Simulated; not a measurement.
Results of a calculation; reference values are marked as such.
Exchange energies: the exact (Fock) value of the Kohn-Sham orbitals and density-functional approximations, in hartree. Species: Og [Rn] 5f14 6d10 7s2 7p6; Po74+ [Ne]; Yb [Xe] 4f14 6s2; Re+ [Xe] 4f14 5d5 6s1. Code: a radial shooting solver on a logarithmic mesh with Libxc functionals. Model: non-relativistic Kohn-Sham, LDA (Slater exchange, Perdew-Wang correlation), spin-polarised, spherical densities, point nucleus. Every spin shell is full or empty, so the densities are truly spherical. Functionals are evaluated on that one density, not self-consistently.

| functional | Og | Po74+ | Yb | Re+ |
|---|---|---|---|---|
| exact | -645.651 | -141.588 | -275.718 | -309.755 |
| LDA | -624.88 | -130.16 | -265.29 | -297.95 |
| B88 | -645.74 | -141.02 | -276.70 | -310.31 |
| RPBE | -643.90 | -140.91 | -275.90 | -309.41 |
| PW91 | -645.65 | -140.68 | -276.64 | -310.24 |
| PW86 | -642.17 | -141.23 | -275.60 | -308.97 |
| WC | -642.06 | -138.80 | -274.66 | -308.11 |
| AM05 | -625.74 | -131.71 | -265.90 | -298.60 |
| B86b | -645.24 | -140.94 | -276.54 | -310.11 |
| G96 | -648.55 | -141.44 | -277.74 | -311.52 |
| EV93 | -641.56 | -142.40 | -275.21 | -308.56 |
| TPSS | -642.18 | -141.25 | -275.38 | -308.80 |
| revTPSS | -639.86 | -140.18 | -273.94 | -307.26 |
| r2SCAN | -643.71 | -141.51 | -275.85 | -309.48 |
| MS2 | -641.05 | -141.03 | -274.63 | -308.00 |

Run times: 4 timed runs behind this took 0.13 to 0.53 s of wall time each, on one thread (processor not recorded).
